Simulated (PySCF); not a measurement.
Isomers of C7H15P, one conformer each; single-point electronic energies without zero-point terms and without any empirical dispersion term.

All values: PBE0/pcSseg-1 (PySCF, non-relativistic), each on one gas-phase PBE0-D3(BJ)/def2-SVP geometry that isn't relaxed in the solvent. The solvent is an IEF-PCM continuum (van der Waals radii × 1.2). The model holds no explicit solvent molecules, cavitation or dispersion.

```
        isomer  relative energy, gas (kJ/mol)  dipole (D)
`C1P(CC1C)CCC`                            0.0        1.44
 `C=C(C)PCCCC`                           32.2        1.53
```

Task: How do the relative energies look in chloroform (ε = 4.711)?

Result: 
```json
{"isomer": "`C1P(CC1C)CCC`", "relative energy, solvent (kJ/mol)": "0.0", "E(solvent) − E(gas) (kJ/mol)": "-7.6", "dipole in solvent (D)": "1.88"}
{"isomer": "`C=C(C)PCCCC`", "relative energy, solvent (kJ/mol)": "31.3", "E(solvent) − E(gas) (kJ/mol)": "-8.6", "dipole in solvent (D)": "1.97"}
```

The order is unchanged. Conformers: `[CH3:1][CH2:2][CH2:3][P:4]1[CH2:5][CH:6]([CH3:7])[CH2:8]1` with C1–C2–C3–P4 177°, C2–C3–P4–C5 162°, C3–P4–C5–C6 -83°, P4–C5–C6–C7 -143°, C5–C6–C8–P4 18°, C3–P4–C8–C6 83°; `[CH2:1]=[C:2]([CH3:3])[PH:4][CH2:5][CH2:6][CH2:7][CH3:8]` with C1–C2–P4–C5 -116°, C2–P4–C5–C6 -168°, P4–C5–C6–C7 -176°, C5–C6–C7–C8 180°. `C=C(C)PCCCC` gains most from the continuum, and it has the largest gas-phase dipole. The gains span 1.0 kJ/mol, the gas-phase energies 32.2 kJ/mol.

Time and hardware: 4 timed runs behind this (PBE0/pcSseg-1 NMR shielding; inputs of 23 atoms) took 42 to 57 s of wall time each, on one thread of Arm Neoverse V1 or Intel Xeon Platinum 8488C. The hosts were shared, so the times are rough.
